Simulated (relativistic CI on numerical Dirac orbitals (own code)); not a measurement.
## Fr⁴¹⁺: sensitivity of the levels to the model

Base calculation: Dirac-Coulomb-Breit CI, KLI orbitals optimised for each configuration, model QED, unscaled Slater integrals.

Configurations in the expansion (outside the closed core [Ar] 3d10): 4s2.4p6.4d10, 4s2.4p6.4d9.4f, 4s2.4p5.4d10.4f, 4s.4p6.4d10.4f, 4s2.4p6.4d9.5s, 4s2.4p6.4d9.5p, 4s2.4p6.4d9.5d, 4s2.4p5.4d10.5s, 4p6.4d10.4f2, 4p6.4d9.4f3, 4p5.4d10.4f3, 4p6.4d9.4f2.5s, 4p6.4d9.4f2.5p, 4p6.4d9.4f2.5d. Double excitations out of closed p, d and f shells are left out; levels of such configurations are missing from the list, as are those of other unlisted configurations, and high levels can miss mixing partners. These lack a partner that the ground configuration has and come out too high: 4s2.4p5.4d10.5s.

Variants: (1) P86 correlation estimate; (2) Breit term removed; (3) only the first 3 configurations. Shifts of the energy above 4s2.4p6.4d10 1S_0, in eV, for the lowest level and the first level of each name with at least 55 % of one term (blank where a level changes its place among those of its configuration and J or its character, or is not in the variant):

```
               Level     Base    Δ(1)    Δ(2)    Δ(3)
   4s2.4p6.4d10 1S_0    0.000   0.000   0.000   0.000
4s2.4p6.4d9.4f 3P°_0  253.969  +0.153  +0.492  -0.053
4s2.4p6.4d9.4f 3P°_1  257.759  +0.153  +0.654  -0.054
4s2.4p6.4d9.4f 3H°_5  263.011  +0.153  +0.851  -0.056
4s2.4p6.4d9.4f 3F°_3  267.378  +0.154  +0.710  +0.010
4s2.4p6.4d9.4f 3H°_6  271.528  +0.153  +1.314  -0.056
4s2.4p6.4d9.4f 3F°_4  277.915  +0.154  +1.148  +0.020
4s2.4p6.4d9.4f 3G°_5  280.185  +0.153  +1.177  -0.056
4s2.4p6.4d9.4f 3D°_1  286.612  +0.153  +1.068  -0.054
4s2.4p6.4d9.4f 3H°_4  301.868  +0.153  +1.547  -0.056
4s2.4p6.4d9.4f 3G°_3  311.026  +0.153  +1.425  -0.049
4s2.4p6.4d9.4f 1P°_1  352.503  +0.154  +1.313  +0.003
4s2.4p5.4d10.4f 3D_1  537.582  +0.352  +2.066  -0.051
4s2.4p5.4d10.4f 3D_2  543.272  +0.352  +2.190  -0.052
```

At this charge energies of transitions that change n are usually good to better than 1 %, and those within a shell (Δn = 0) to a few per cent.

Ionisation energy from the two ground configurations alone: base 2119.34 eV; P86 correlation estimate 2121.61 eV; Breit term removed 2120.54 eV. The NIST ASD value (theoretical) is 2119 eV.

LS names give the leading component of a level, which can be under half, so a name can repeat, a term be missing and a line seem to break the LS rules.

Run times: 4 timed runs behind this needed 0.12 to 1.5 s of wall time each, on one thread of Intel Xeon 6975P-C (Granite Rapids). The hosts were shared with other jobs, which can slow a run.
